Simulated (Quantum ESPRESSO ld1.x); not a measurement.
All-electron atom: Ga II in [Ne] 3s2 3p5.75 3d10 4s2 5s0.25 (fractional occupations, a model configuration). Calculated with ld1.x of Quantum ESPRESSO 7.5: Dirac Kohn-Sham, relativistic LDA (MacDonald-Vosko exchange, VWN5 correlation), spin-unpolarised, spherical densities, point nucleus; open shells are shared between the two j in proportion to 2j + 1.

Spin-orbit splittings of the eigenvalues, e(l+1/2) - e(l-1/2), with zeta = 2 splitting/(2l+1) and mean radii in bohr:

| shell | occ. | splitting (eV) | zeta (eV) | <r> j=l-1/2 | <r> j=l+1/2 |
|---|---|---|---|---|---|
| 2p | 6 | 27.48 | 18.32 | 0.1886 | 0.1921 |
| 3p | 5.75 | 3.642 | 2.428 | 0.6712 | 0.6820 |
| 3d | 10 | 0.4734 | 0.1894 | 0.7905 | 0.7963 |

Timing: the calculation behind this took 1.4 s of wall time on one thread (processor not recorded).
